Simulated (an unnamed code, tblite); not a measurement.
Removing and adding an electron: S-phenylthianthrenium hydroxide, `[OH-].c1ccc([S+]2c3ccccc3Sc3ccccc32)cc1`. Charge 0, multiplicity 1. Geometry: PBE-D4/def2-SVP. The unnamed code, gas phase; energy differences of separate SCF runs; the oxidised species was run as a doublet alone; the reduced species was run as a doublet alone.

```xyz
35

O     1.578    0.389    2.495
H     1.185    0.039    3.321
C     3.544    1.148   -1.821
C     2.178    1.397   -2.027
C     1.225    0.896   -1.128
C     1.661    0.163   -0.015
S     0.474   -0.538    1.159
C    -0.522   -1.489   -0.250
C     0.090   -2.019   -1.399
C    -0.554   -3.002   -2.167
C    -1.824   -3.470   -1.795
C    -2.450   -2.951   -0.654
C    -1.788   -1.977    0.117
S    -2.587   -1.408    1.614
C    -2.136    0.308    1.581
C    -3.124    1.283    1.830
C    -2.785    2.640    1.856
C    -1.455    3.038    1.632
C    -0.462    2.081    1.397
C    -0.808    0.720    1.363
C     3.022   -0.075    0.219
C     3.962    0.411   -0.701
H     4.288    1.536   -2.533
H     1.846    1.983   -2.898
H     0.152    1.069   -1.292
H     1.091   -1.675   -1.700
H    -0.056   -3.406   -3.063
H    -2.334   -4.236   -2.397
H    -3.454   -3.290   -0.358
H    -4.162    0.956    1.995
H    -3.564    3.393    2.051
H    -1.182    4.104    1.663
H     0.594    2.362    1.301
H     3.323   -0.601    1.135
H     5.033    0.222   -0.531
```

The xTB rows come from tblite. Single mean-field runs in def2-TZVP are fitted with def2-universal-jkfit. HOMO above LUMO, or a gap near zero within one spin, warns that the state may not be the lowest or that an electron is smeared out.

Question: Estimate orbital energies and vertical ionisation energies and electron affinities at: GFN1-xTB; GFN2-xTB; PBE-D4/def2-TZVP; revPBE-D4/def2-TZVP; PBE0-D4/def2-TZVP.

Answer: 
| level | −HOMO (eV) | vertical IE (eV) | −LUMO (eV) | vertical EA (eV) | HOMO–LUMO gap (eV) | IE − EA (eV) | remarks |
| --- | --- | --- | --- | --- | --- | --- | --- |
| GFN1-xTB | 10.87 | 13.08 | 7.76 | 5.76 | 3.12 | 7.33 | – |
| GFN2-xTB | 9.81 | 12.00 | 7.04 | 5.00 | 2.77 | 6.99 | – |
| PBE-D4/def2-TZVP | 4.96 | 7.15 | 1.92 | 0.17 | 3.04 | 6.98 | HOMO above zero (-1 doublet), gap within one spin near zero (+1 doublet), gap within one spin near zero (-1 doublet) |
| revPBE-D4/def2-TZVP | 4.87 | 7.16 | 1.82 | 0.18 | 3.05 | 6.98 | HOMO above zero (-1 doublet), gap within one spin near zero (-1 doublet) |
| PBE0-D4/def2-TZVP | 6.07 | 7.38 | 1.06 | -0.11 | 5.01 | 7.49 | HOMO above zero (-1 doublet) |

Relaxing the reduced species (PBE-D4/def2-SVP) changes its energy by -0.20 eV at PBE-D4/def2-TZVP, so the adiabatic electron affinity to this nearest minimum is 0.36 eV. At PBE0-D4/def2-TZVP it is 0.04 eV. The highest occupied level of the relaxed charge -1 doublet lies above zero (up to 1.19 eV). By energy differences its removal costs 0.36 eV (each at its own geometry, to the charge 0 singlet, at PBE-D4/def2-TZVP); self-interaction error and the lack of diffuse functions both raise the level.     A HOMO above zero means that the electron is unbound at that level or that self-interaction error raises the level; the energy of removing that electron tells which. Raw xTB energy differences between charge states are shifted by several eV; the methods need an empirical correction for them. Sets without diffuse functions give affinities that are too small. A negative affinity means that the extra electron isn't bound; its size then hangs on the basis.

Wall-clock times with 35 atoms in the input: revPBE-D4/def2-TZVP single point in the unnamed code (3 runs), 12 to 22 s each on one NVIDIA H100 GPU, with 2 threads; PBE-D4/def2-TZVP single point in the unnamed code (4 runs), 10 to 27 s each on one NVIDIA H100 GPU, with 2 threads; PBE0-D4/def2-TZVP single point in the unnamed code (3 runs), 11 to 28 s each on one NVIDIA H100 GPU, with 2 threads. They ran on 2 threads of AMD EPYC 7R13, plus one NVIDIA H100 GPU. The hosts and some GPUs were shared with other jobs. The unnamed code was a development build.
